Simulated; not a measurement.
Program: an electronic-structure code. Geometries: PBE0-D4/def2-TZVP. ΔE: electronic, gas phase. CCSD(T)/CBS adds triple-zeta CCSD(T) − MP2 to the extrapolated MP2 energy (def2 sets, frozen cores). def2 core potentials past Kr. For Cd, Hf outer-core shells are correlated without core-valence functions, which leaves a few kJ/mol of doubt a bond. Each species was taken in one conformer, which may not be the lowest. Close contacts that the SMILES don't draw, and that count in the energies: H···Hf 2.70 Å in `C[S][Hf]([F])([F])[F]`.

`C[CH2][Cd][OH]` + `[F][Hf]([F])([F])[SH]` → `C[S][Hf]([F])([F])[F]` + `[CH3][Cd][OH]`  (substitution at a C–C bond)

```json
{"species": "`C[CH2][Cd][OH]`", "MP2/def2-SVP energy (Eh)": "-321.64596"}
{"species": "`[F][Hf]([F])([F])[SH]`", "MP2/def2-SVP energy (Eh)": "-744.75447"}
{"species": "`C[S][Hf]([F])([F])[F]`", "MP2/def2-SVP energy (Eh)": "-783.89492"}
{"species": "`[CH3][Cd][OH]`", "MP2/def2-SVP energy (Eh)": "-282.50118"}
```

**Question.** Work out ΔE.

**Answer.** ΔE = (-783.89492) + (-282.50118) − (-321.64596) − (-744.75447) = 0.00433 Eh = +11.4 kJ/mol. CCSD(T)/CBS gives -1.4 kJ/mol.

Largest T1 diagnostic among the species: 0.016.

At CCSD(T), def2-SVP lies +14.5 kJ/mol from the extrapolated value and def2-TZVPP +1.9 kJ/mol. Leaving LDA and LC-ωPBE aside and taking each functional with its dispersion term where it has one, the values, not all of them listed here, spread over 3.7 kJ/mol, from r2SCAN-D4 to CAM-B3LYP-D4. In def2-TZVPP, CCSD(T) changes the Hartree–Fock value by −4.8 kJ/mol (the triples alone add −1.8 kJ/mol) and MP2 changes it by −6.7 kJ/mol.

Wall times of runs on species here (6 to 10 atoms): LC-wPBE/def2-TZVPP single point (3 runs), 1.2 to 5 s each on 2 to 4 threads; CCSD(T)/def2-TZVPP single point (4 runs), 4.7 s to 3 min each on 2 to 4 threads, plus one NVIDIA H100 GPU for one of the runs. The processor was Arm Neoverse V2 (where recorded). Some hosts and some GPUs were shared with other jobs. The program was a development build.
